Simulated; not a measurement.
Cf L, configuration [Kr] 4d10 4f3 (the NIST ground configuration).

Calculated with a radial shooting solver on a logarithmic mesh with Libxc functionals: non-relativistic Kohn-Sham, LB94 model potential, spin-polarised, spherical densities, point nucleus; open shells are filled with parallel spins first (spin-orbit coupling, left out, can overturn this in heavy ions); relativity is left out, which matters for an element this heavy.

Energy parts (Ry):
| part | energy |
|---|---|
| kinetic | 56518.4789 |
| electron-nucleus | -125240.4067 |
| Hartree | 13020.1539 |
(The LB94 potential has no energy functional, so no total or exchange-correlation energy is given.)

Orbitals (lengths in bohr, moments of r in powers of bohr; <r^-3> diverges for s and p1/2):
orbital,occ.,eigenvalue (Ry),<r^-3>,<r^4>,<r>,<1/r>
1s up,1,-8605.149,-,2.531e-07,0.01541,97.48
1s down,1,-8605.149,-,2.531e-07,0.01541,97.48
2s up,1,-1651.303,-,0.00003913,0.06433,23.18
2s down,1,-1651.326,-,0.00003913,0.06433,23.18
2p up,3,-1606.893,34420,0.00002414,0.05419,23.25
2p down,3,-1606.909,34420,0.00002414,0.05419,23.25
3s up,1,-546.4953,-,0.001180,0.1580,9.270
3s down,1,-546.3431,-,0.001177,0.1579,9.277
3p up,3,-524.8086,8046,0.001013,0.1495,9.238
3p down,3,-524.6904,8056,0.001010,0.1494,9.244
3d up,5,-484.3416,1469,0.0006336,0.1292,9.177
3d down,5,-484.2943,1470,0.0006318,0.1291,9.180
4s up,1,-246.1607,-,0.01742,0.3165,4.526
4s down,1,-245.6612,-,0.01748,0.3168,4.519
4p up,3,-235.9402,2490,0.01703,0.3123,4.478
4p down,3,-235.4294,2481,0.01709,0.3126,4.471
4d up,5,-217.2896,438.6,0.01551,0.3003,4.383
4d down,5,-216.7561,437.5,0.01558,0.3006,4.378
4f up,3,-193.2191,125.0,0.01108,0.2721,4.231
4f down,0,-192.7094,125.3,0.01111,0.2721,4.232

The highest occupied level is 4f up at -2628.9 eV. Summed over all electrons, <r^2> = 2.605 bohr^2, which gives a Langevin (diamagnetic) susceptibility term of -2.06 x 10^-6 cm^3/mol. The electron density at the nucleus is 6.807e+05 e/bohr^3. Spin moment in Bohr magnetons: 3. For comparison, the ionisation energy in NIST's Atomic Spectra Database is 2580 eV (theoretical). In exact Kohn-Sham theory the highest level is minus the ionisation energy, but local and semilocal functionals leave it too shallow, through self-interaction and a potential that decays too fast; potentials with the right tail come closer. The spin density at the nucleus is -0.72 e/bohr^3 (1s 0.03, 2s 0.58, 3s -10.62, 4s 9.29).

The calculation behind this needed 0.2 s (wall time) on one thread (processor not recorded).
